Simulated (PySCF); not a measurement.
Can point charges reproduce the dipole moment of `CS[Si@](N)(C#N)[SiH2][SiH2]C#N`?

Coordinates (GFN2-xTB, Å) and charges (e) from the PBE0/pcSseg-1 density (PySCF):

```csv
atom,x,y,z,Mulliken,IAO,Hirshfeld,ESP-fitted
C1,-3.004,0.351,1.060,-0.3815,-0.4948,-0.1116,-0.2515
S2,-1.351,-0.155,1.614,-0.2914,-0.1706,-0.0906,-0.2593
Si3,-0.423,-0.614,-0.287,+0.7697,+0.8209,+0.3324,+0.2832
N4,-0.684,0.765,-1.288,-0.6246,-0.8307,-0.2995,-0.8852
C5,-1.515,-1.900,-1.107,-0.2038,-0.1596,-0.0366,+0.3446
N6,-2.158,-2.731,-1.565,-0.2044,-0.1939,-0.1965,-0.4345
Si7,1.742,-1.329,0.174,-0.0001,+0.1287,+0.1623,+0.0264
Si8,2.985,0.382,1.154,+0.4471,+0.4699,+0.3005,+0.3828
C9,2.217,1.916,0.408,-0.1737,-0.1385,-0.0261,+0.1465
N10,1.666,2.781,-0.104,-0.2382,-0.2138,-0.1896,-0.3941
H11,-3.508,-0.498,0.609,+0.1701,+0.1650,+0.0474,+0.1116
H12,-3.542,0.682,1.943,+0.1595,+0.1733,+0.0559,+0.1717
H13,-2.910,1.163,0.347,+0.1649,+0.1671,+0.0450,+0.1250
H14,-0.544,0.699,-2.284,+0.1996,+0.2740,+0.1256,+0.3798
H15,-0.372,1.668,-0.960,+0.2299,+0.2811,+0.1059,+0.4085
H16,1.788,-2.533,1.011,+0.0090,-0.0652,-0.0602,-0.0174
H17,2.358,-1.718,-1.106,+0.0021,-0.0678,-0.0625,-0.0154
H18,2.839,0.579,2.598,-0.0142,-0.0714,-0.0502,-0.0549
H19,4.406,0.500,0.806,-0.0200,-0.0735,-0.0513,-0.0677
```

Problem. Form Σ q r in debye for every column and set it beside the full dipole.

Solution. The full density gives (3.06, 0.41, 1.02) D, 3.25 D in size; dipole vectors point from the negative to the positive end.

```csv
scheme,μx,μy,μz,size (D),share of the full size (%),angle to the full dipole (°)
Mulliken,4.81,-1.07,2.27,5.42,167,20
IAO,3.97,-1.01,1.97,4.54,140,22
Hirshfeld,2.79,0.03,1.73,3.28,101,15
ESP-fitted,2.98,0.42,1.00,3.17,98,0
```

Problem. Which set comes closest?

Solution. Length of the difference vector: ESP-fitted 0.08 D, Hirshfeld 0.84 D, IAO 1.93 D, Mulliken 2.61 D. Closest: ESP-fitted. ESP charges are fitted to the potential around the molecule, whose slowest-falling term is the dipole's. 

Problem. What is left for the Hirshfeld atoms' own dipoles?

Solution. The Hirshfeld atoms' densities add up to the full density, so μ = Σ q r + Σ (atomic dipoles). The atomic dipoles sum to (3.06, 0.41, 1.02) − (2.79, 0.03, 1.73) = (0.27, 0.38, -0.71) D, 0.84 D in size.

Problem. With the origin at the mean of the coordinates, (-0.001, 0.000, 0.159) Å, which are the largest single terms, by size, of the IAO dipole along the direction of the full one?

Solution. Si8 +7.16, C1 +5.93, N4 +4.00, N6 +2.72, H11 -2.55 D; all 19 atoms together +4.22 D. The single terms depend on the origin, their sum doesn't.

Problem. Give the size of the full dipole in other units.

Solution. 3.25 D = 1.279 au = 0.677 e·Å = 10.84 × 10⁻³⁰ C·m.

One conformer (not necessarily the lowest) at the GFN2-xTB geometry, without solvent, vibrations or thermal averaging.

These values come from a run that also computed NMR shieldings. Hardware: an Arm Neoverse V1 with one thread, no GPU, shared host. Cost: 92 s of wall time, 1.1 GiB resident at most.

The values belong to the conformer `[CH3:1][S:2][Si@:3]([NH2:4])([C:5]#[N:6])[SiH2:7][SiH2:8][C:9]#[N:10]`: C1–S2–Si3–N4 52°, S2–Si3–Si7–Si8 -64°, Si3–Si7–Si8–C9 -30°, H–N4–Si3–S2 -165°, H–N4–Si3–S2 56°.
